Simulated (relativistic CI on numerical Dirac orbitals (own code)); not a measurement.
Radial Dirac CI calculation of Pt.

Command:

```sh
python run_levels.py task.json out
```

Input:

```
atom Pt  Z=78  charge=0  electrons=78
nucleus A=195  rms_radius_fm=5.4270
hamiltonian dirac-coulomb  breit=on  qed=on  c_scale=1
orbitals kli  potential=per-configuration
slater_scale 1
correlation none
mixing on
grid step=0.02 r_max=259.4
scf mixing=0.4 start=previous max_iterations=150 tolerance=2e-08 node_fill=0.05
configurations
  [Xe] 4f14 5d9 6s
  [Xe] 4f14 5d10
end
```

Output:

```
SCF 1: [Xe] 4f14 5d9 6s
 iter      energy (Ha)   residual   last orbital (Ha)
    1    -18432.617216   1.09e+00     -0.33513
    2    -18434.682581   1.60e-01     -0.24396
    3    -18434.782044   7.77e-02     -0.29736
    4    -18434.793108   6.71e-02     -0.30772
    5    -18434.824732   5.19e-02     -0.37427
    6    -18434.824335   4.42e-02     -0.36205
    7    -18434.824765   9.31e-02     -0.44564
    8    -18434.825035   1.63e-02     -0.26475
    9    -18434.824925   5.04e-02     -0.21585
   10    -18434.824828   7.45e-03     -0.27879
   11    -18434.824791   7.00e-04     -0.29146
   12    -18434.824803   3.38e-05     -0.29034
   13    -18434.824805   1.83e-06     -0.29039
   14    -18434.824805   3.62e-07     -0.29039
   15    -18434.824805   1.57e-07     -0.29039
   16    -18434.824805   3.26e-08     -0.29039
   17    -18434.824805   1.32e-08     -0.29039
SCF 2: [Xe] 4f14 5d10
 iter      energy (Ha)   residual   last orbital (Ha)
    1    -18434.789433   8.24e-02     -0.29770
    2    -18434.798404   3.62e-02     -0.26794
    3    -18434.802646   1.03e-02     -0.28120
    4    -18434.802840   2.26e-03     -0.29650
    5    -18434.802861   4.42e-04     -0.29812
    6    -18434.802828   4.33e-05     -0.29790
    7    -18434.802838   2.95e-05     -0.29792
    8    -18434.802834   2.24e-06     -0.29790
    9    -18434.802834   1.39e-06     -0.29791
   10    -18434.802835   9.39e-09     -0.29791
orbital energies (Ha): 4f5/2 -2.7634  4f7/2 -2.6371  5s -3.8011  5p1/2 -2.5314  5p3/2 -1.9925  5d3/2 -0.3457  5d5/2 -0.2977  6s -0.2904
configuration averages (Ha): Dirac-Coulomb, Breit, QED
  5d9 6s                      -18434.824805   20.694353   14.149210
  5d10                        -18434.802835   20.693653   14.148293
levels: no., configuration, term, J, E (cm-1), weight
   1 5d9 6s                 3D   3                0.0  1.00
   2 5d9 6s                 3D   2             3388.8  0.78
   3 5d9 6s                 3D   1             9583.6  1.00
   4 5d10                   1S   0            10348.1  1.00
   5 5d9 6s                 1D   2            14384.7  0.78
lowest total energy -18400.008037 Ha
end: converged
```

Against the reference input this run has: start potential previous, grid step 0.02. The reference run ends at -18400.008265 Ha with Breit and QED terms.

With so few configurations and no correlation, terms lie too far apart (by 10 to 50 % or more near neutrality), their order can be wrong, and levels of other configurations are missing. Terms and fine structure of an open d or f shell near neutrality can be off by tens of per cent either way.
